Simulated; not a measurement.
Question: Coherent X-ray form factor from a spherical all-electron density. All-electron calculation, Dirac Kohn-Sham, PBE, spin-unpolarised, spherical densities, point nucleus. Program: a radial shooting solver on a logarithmic mesh with Libxc functionals.

| sin(theta)/lambda (1/angstrom) | f0 (electrons) |
|---|---|
| 0.05 | 80.211 |
| 0.1 | 78.007 |
| 0.15 | 74.790 |
| 0.2 | 71.028 |
| 0.25 | 67.105 |
| 0.3 | 63.266 |
| 0.4 | 56.263 |
| 0.5 | 50.309 |
| 0.6 | 45.304 |
| 0.8 | 37.423 |
| 1 | 31.335 |
| 1.25 | 25.320 |
| 1.5 | 20.857 |
| 2 | 15.729 |

The species is in the configuration that NIST lists as its ground one. Which atom or ion scatters so?

Answer: The polonium ion Po3+, [Hg] 6p1. Extrapolating in s^2 from the first two rows gives f0(0) = 80.9, near the electron count 81; among species with that count, the fall with angle is slower the higher Z, and the table is that of Z = 84; from so few rows the species is fixed only to a neighbour or two.

Run time: the run behind this needed 0.19 s on one thread (processor not recorded).
